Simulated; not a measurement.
Species: the arsenic ion As+. Configuration: [Ar] 3d10 4s1 4p3 (not the ground configuration). All-electron calculation, scalar-relativistic Kohn-Sham, PBEsol, spin-polarised, spherical densities, finite nucleus; open shells are filled with parallel spins first; Fermi nuclear charge, rms radius 4.0968 fm. Program: a radial shooting solver on a logarithmic mesh with Libxc functionals.

Unscreened Slater integrals over Kohn-Sham orbitals (cm^-1). They are taken over the spin-up orbitals.

| integral | value |
|---|---|
| F0(4p,4p) | 88986 |
| F2(4p,4p) | 46828 |
| F0(4p,4s) | 96582 |
| G1(4p,4s) | 63778 |
| F0(4p,3d) | 115540 |
| F2(4p,3d) | 23355 |
| G1(4p,3d) | 8481.7 |
| G3(4p,3d) | 7474.9 |
| F0(4p,3p) | 116390 |
| F2(4p,3p) | 20939 |
| G0(4p,3p) | 5115.5 |
| G2(4p,3p) | 5857.9 |
| F0(4s,4s) | 106900 |
| F0(4s,3d) | 135920 |
| G2(4s,3d) | 12768 |
| F0(4s,3p) | 137240 |
| G1(4s,3p) | 8677.1 |
| F0(3d,3d) | 298020 |
| F2(3d,3d) | 139910 |
| F4(3d,3d) | 87453 |
| F0(3d,3p) | 307800 |
| F2(3d,3p) | 146410 |
| G1(3d,3p) | 178800 |
| G3(3d,3p) | 109730 |
| F0(3p,3p) | 320900 |
| F2(3p,3p) | 160430 |

Derived for the open shells (J is the average intra-shell exchange parameter used in DFT+U). 4p: J = F2/5 = 9366 cm^-1.

Run time: the run behind this took 0.14 s of wall time on one thread (processor not recorded).
